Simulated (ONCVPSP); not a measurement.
## Scattering properties, ONCV potential for Np

neptunium (Np), optimised norm-conserving Vanderbilt (ONCV), made with ONCVPSP 4.0.1 (BLYP, scalar-relativistic). Core [Xe] 4f14 5d10, reference 5f4 6s2 6p6 6d1 7s2. Waves: 6s+7s: rc 2.30 bohr, ncon 3, nbas 8, qcut 4.7 1/bohr, 3 projectors, debl 2.2 Ha; 6p: rc 1.95 bohr, ncon 4, nbas 8, qcut 4.5 1/bohr, 2 projectors, debl 1.5 Ha; 6d: rc 4.00 bohr, ncon 4, nbas 9, qcut 4.8 1/bohr, 1 projector; 5f: rc 1.65 bohr, ncon 5, nbas 10, qcut 9.9 1/bohr, local. Local part: the f channel. Core correction: Teter function, fcfact 4.25, rcfact 1.65.

The phase is arctan(r·R′/R) of the radial function R(r), unwrapped; energies in Ha, scanned from -3 to 5 Ha. A pole is an energy at which the radial function vanishes at the test radius. The pseudo phase is shifted by a multiple of π to meet the all-electron one at the reference energy, and phase errors are pseudo minus all-electron; the curves can meet again beyond the range given. Levels narrower than the energy grid can be missing from the lists of poles. Where the grid stepped over a known ghost or core level, its pole and its step of π were put in at the level’s energy.

| channel | radius (bohr) | reference energy (Ha) | poles, all-electron | poles, pseudo | unbroken range about the reference energy with phases within 0.05 rad | phase error 1 Ha above the reference energy (rad) |
| --- | --- | --- | --- | --- | --- | --- |
| s | 2.33 | -0.15 | -1.61, 3.53 | -2.37, -1.61, 3.53 | above -2.4 | +0.000 |
| p | 1.97 | -0.87 | 0.53 | 0.53 | below 3.7 | -0.000 |
| d | 4.07 | -0.08 | 0.06, 1.45, 3.70 | 0.07, 1.50, 3.76 | below 0.4 | +0.027 |
| f | 1.68 | -0.15 | 0.70 | 0.73 | below 2.0 | +0.011 |

Note: ghosts flagged at negative energy: s at -64.5 eV, d at -0.14 eV; GHOST(+) flagged for p at 11.9 eV. A true bound ghost makes a file unfit for plane-wave use.

Phases in the s channel:

| E (Ha) | all-electron | pseudo |
| --- | --- | --- |
| -2.98 | 1.249 | 4.390 |
| -2.54 | 1.104 | 4.245 |
| -2.10 | -0.075 | -0.074 |
| -1.66 | -1.536 | -1.536 |
| -1.22 | -1.723 | -1.723 |
| -0.78 | -1.840 | -1.840 |
| -0.34 | -1.992 | -1.992 |
| 0.10 | -2.312 | -2.312 |
| 0.54 | -3.201 | -3.201 |
| 0.98 | -4.079 | -4.079 |
| 1.42 | -4.388 | -4.388 |
| 1.86 | -4.522 | -4.522 |
| 2.30 | -4.597 | -4.597 |
| 2.74 | -4.647 | -4.647 |
| 3.18 | -4.686 | -4.686 |
| 3.62 | -4.719 | -4.719 |
| 4.06 | -4.750 | -4.750 |
| 4.50 | -4.782 | -4.783 |
| 4.94 | -4.821 | -4.823 |

The phases are scanned on a grid, which can step over a narrow ghost, so a range of agreement may be shorter than given.

The ONCVPSP run behind this took 7.7 s of wall time on one thread (processor not recorded).
